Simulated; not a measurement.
Valence configurations of Po III. Calculated with a radial shooting solver on a logarithmic mesh with Libxc functionals: Dirac Kohn-Sham, PBE, spin-unpolarised, spherical densities, finite nucleus; open shells are shared between the two j in proportion to 2j + 1; Fermi nuclear charge, rms radius 5.5628 fm. Energies are relative to [Hg] 6p2; eigenvalues in eV.

\begin{tabular}{lrrrrrr}
valence & E (eV) & e(4f5/2) & e(4f7/2) & e(5d3/2) & e(5d5/2) & e(6p1/2) \\ \hline
[Hg] 6p2 & 0.000 & -194.25 & -188.27 & -53.422 & -49.955 & -23.515 \\
[Xe] 4f14 5d10 6s1 6p3 & 12.607 & -195.99 & -190.01 & -55.009 & -51.521 & -24.379 \\
[Xe] 4f14 5d9.5 6s2 6p2.5 & 15.400 & -197.65 & -191.67 & -55.939 & -52.402 & -24.452 \\
[Xe] 4f14 5d9 6s2 6p3 & 31.626 & -201.07 & -195.08 & -58.435 & -54.827 & -25.368 \\
[Xe] 4f14 5d8 6s2 6p4 & 66.559 & -207.92 & -201.93 & -63.370 & -59.620 & -27.141 \\
[Xe] 4f13.5 5d10 6s2 6p2.5 & 87.148 & -204.90 & -198.84 & -57.033 & -53.399 & -24.562 \\
[Xe] 4f13 5d10 6s2 6p3 & 179.18 & -215.71 & -209.57 & -60.687 & -56.885 & -25.596 \\
[Xe] 4f13 5d10 6s1 6p4 & 192.74 & -217.40 & -211.26 & -62.220 & -58.397 & -26.415 \\
[Xe] 4f13 5d9.5 6s2 6p3.5 & 197.22 & -219.19 & -213.05 & -63.228 & -59.354 & -26.504 \\
[Xe] 4f12 5d10 6s2 6p4 & 378.25 & -237.76 & -231.45 & -68.120 & -63.979 & -27.634 \\
\end{tabular}

NIST lists [Hg] 6p2 as the ground configuration; this level of theory agrees among the configurations tried. The energies are those of spherical spin-averaged densities, not of single terms.

Run times: 10 timed runs behind this needed 0.22 to 0.23 s of wall time each (median 0.23 s), on one thread (processor not recorded).
